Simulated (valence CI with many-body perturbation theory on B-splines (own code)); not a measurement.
# Ac LXXVII: what the settings do

Calculated by relativistic CI+MBPT: three valence electrons over a frozen Dirac-Fock core [Ne], a basis of 6 s, 6 p, 5 d, 3 f, 1 g functions for each j, with the one-electron correlation potential Σ1 (screened to all orders), the two-electron term Σ2, the three-electron term Σ3, Breit, model QED; selected single and double excitations, second order for the rest, scaled by the run's own slope (own B-spline code, finite nucleus).

No measured spectrum was set against this ion. As an estimate, large intervals hold to a few tenths of a per cent, small ones and those within an open d or f shell to about a per cent.

The reference run has the lowest level (3s^2 3p1/2) J=1/2 and an ionisation energy of 10665.7 eV. Its largest variational space holds 2869 state functions.

Levels are named by their leading jj configuration (3d3/2^4 stands for four electrons in 3d with j = 3/2), which in mixed levels can hold well under half, so a name can repeat and another be missing. Letters in brackets count levels of one name in rising energy.

Changed runs:
A. Breit term on → off
B. lowest core n in screening and Σ2 1 → 1
C. orbitals per symmetry with explicit Σ2 and valence Breit (the others get mean screening factors) 5 → 3
D. box radius (bohr) 1.0946 → 0.19 (bad on purpose)

Excitation energies of the reference run in cm⁻¹, and shifts in cm⁻¹:

| Level | Reference | A | B | C |
| --- | --- | --- | --- | --- |
| (3s 3p1/2^2) J=1/2 | 1847720 | -69877 | 0 | +36 |
| (3s^2 3p3/2) J=3/2 | 7203530 | +81257 | 0 | -4.7 |
| (3s 3p1/2 3p3/2) J=3/2 [a] | 8725040 | +14590 | 0 | -2.6 |
| (3s 3p1/2 3p3/2) J=5/2 | 8917180 | +26079 | 0 | -124 |
| (3s 3p1/2 3p3/2) J=3/2 [b] | 9100090 | +35100 | 0 | -35 |
| (3s 3p1/2 3p3/2) J=1/2 | 9228180 | +13237 | 0 | -19 |
| (3s^2 3d3/2) J=3/2 | 9624970 | +73960 | 0 | -21 |
| (3s 3p1/2 3d3/2) J=3/2 [a] | 10841700 | +1743 | 0 | +10 |
| (3p1/2^2 3p3/2) J=3/2 | 11000100 | -15743 | 0 | +13 |
| (3s^2 3d5/2) J=5/2 | 11052800 | +125878 | 0 | -7.9 |
| (3s 3p1/2 3d3/2) J=5/2 | 11061900 | +33538 | 0 | -110 |
| (3s 3p1/2 3d3/2) J=1/2 | 11345400 | +19330 | 0 | -24 |
| Ionisation energy (eV) | 10665.7 | +20.0 | 0 | -0.0014 |

No effect on these energies: B.

Run D: It gave no result. The program said: "need at least one array to concatenate".

Time and hardware: 5 timed runs behind this (1 unconverged or failed) lasted 4.4 to 13 s of wall time each (median 12 s), on one thread of Intel Xeon Platinum 8259CL (Skylake/Cascade Lake). The hosts were shared with other jobs.
